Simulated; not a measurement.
A set of 12 reactions (substitution), with CCSD(T)/CBS values in kJ/mol:

| reaction | ΔE |
| --- | --- |
| `CN[Si](F)(F)F` + `N[CH2][SnH3]` → `CN[CH2][SnH3]` + `N[Si](F)(F)F` | -16.4 |
| `CC(=O)O[Si](F)(Cl)Cl` + `OC1CCCCC1` → `CC(=O)OC1CCCCC1` + `O[Si](F)(Cl)Cl` | -10.3 |
| `C#COCF` + `B[SeH]` → `B[Se]CF` + `C#CO` | -15.5 |
| `C[SiH2]B(C)C` + `C[NH][InH2]` → `C[N](C)[InH2]` + `CB[SiH2]C` | 75.5 |
| `C[O][Zr]([OH])([Cl])[c]1ccccc1` + `[NH2][Mg][OH]` → `C[O][Mg][NH2]` + `[OH][Zr]([OH])([Cl])[c]1ccccc1` | 15.0 |
| `BN(C)[SiH2]F` + `NCS` → `CNCS` + `BN[SiH2]F` | -6.9 |
| `S=COCS` + `[NH2][InH2]` → `S=C[NH][InH2]` + `OCS` | -47.5 |
| `NCB1C=N1` + NH₃ → `NCN` + `B1C=N1` | 54.6 |
| `CC#[C][SnH3]` + `[NH2][Al]([F])[SH]` → `C[S][Al]([NH2])[F]` + `C#[C][SnH3]` | 44.8 |
| `CC[SiH2][SnH3]` + `[SiH3]N[AsH2]` → `CN([SiH3])[AsH2]` + `C[SiH2][SnH3]` | 31.9 |
| `B/C(C)=C/C` + `SS` → `CSS` + `B/C=C/C` | -4.2 |
| `C/C=C\[NH][AlH2]` + H₂S → `C/C=C/S` + `[NH2][AlH2]` | -3.7 |

Calculated with an electronic-structure code (gas phase, PBE0-D4/def2-TZVP geometries, no zero-point term in ΔE). CCSD(T)/CBS adds triple-zeta CCSD(T) − MP2 to the extrapolated MP2 energy (def2 sets, frozen cores). This one scheme is used for every species. Double bonds are as drawn, so ΔE can hold a change between cis and trans. DFT in def2-TZVPP. B3LYP here is the variant with VWN-RPA as its local correlation; programs differ in this. Elements past krypton have def2 core potentials. For As, In, Mg, Se, Sn, Zr outer-core shells are correlated without core-valence functions, which leaves a few kJ/mol of doubt a bond. Scalar relativity is left out up to krypton. One conformer a species, not always the lowest.

Q: Give the mean, mean absolute and largest difference (level minus CCSD(T)/CBS, kJ/mol) for: PBE-D4, PBE0-D4, B3LYP-D4, ωB97X-V, ωB97M-V, PBE, PBE0, B3LYP, HF/def2-TZVPP, MP2/def2-TZVPP, SCS-MP2/def2-TZVPP, HF/def2-QZVPP, SCS-MP2/def2-QZVPP, HF/CBS(def2). (Best estimate.)

A: The calculation gave: 
```
             level  mean  mean absolute  largest
            PBE-D4   0.8            2.4      5.4
           PBE0-D4   1.1            2.3      7.3
          B3LYP-D4   0.8            2.0      4.5
           ωB97X-V   0.8            2.1      5.6
           ωB97M-V   1.1            1.7      3.9
               PBE   0.3            2.2      7.1
              PBE0   0.6            2.6      8.7
             B3LYP   0.1            2.9      6.7
     HF/def2-TZVPP  -0.1            7.5     21.6
    MP2/def2-TZVPP   0.8            1.7      5.1
SCS-MP2/def2-TZVPP   0.4            1.8      3.5
     HF/def2-QZVPP  -0.2            7.6     21.6
SCS-MP2/def2-QZVPP  -0.3            1.1     -2.2
      HF/CBS(def2)  -0.2            7.7     21.6
```

The largest T1 diagnostic in the set is 0.018, for `S=C[NH][InH2]` (customary mark 0.02).

CCSD(T)/CBS is a level of theory with its own doubt, and the functionals carry their triple-zeta basis error, so these figures describe this set and don't rank the functionals.

Wall times of runs on species here (3 to 24 atoms): PBE-D4/def2-TZVPP single point (48 runs), 0.2 to 14 s each on 2 to 4 threads, plus one NVIDIA H100 GPU for 6 of the runs; B3LYP-D4/def2-TZVPP single point (48 runs), 0.25 to 12 s each on 2 to 4 threads, plus one NVIDIA H100 GPU for 6 of the runs; B97M-V/def2-TZVPP single point (36 runs), 0.55 to 16 s each on 2 to 4 threads, plus one NVIDIA H100 GPU for 4 of the runs; MP2/def2-QZVPP single point (38 runs), 2.5 to 55 s each on 2 to 4 threads, plus one NVIDIA H100 GPU for 6 of the runs; CCSD(T)/def2-QZVPP single point (10 runs), 8 s to 6 min each on 2 to 4 threads, plus one NVIDIA H100 GPU for 3 of the runs; PBE0-D4/def2-TZVP vibrational analysis (33 runs), 2.9 s to 5.9 min each on 2 to 4 threads, plus one NVIDIA H100 GPU for one of the runs. They ran on various AMD EPYC, Arm Neoverse and Intel Xeon processors (where recorded). Some hosts and some GPUs were shared, so the times are rough. The program was a development build.
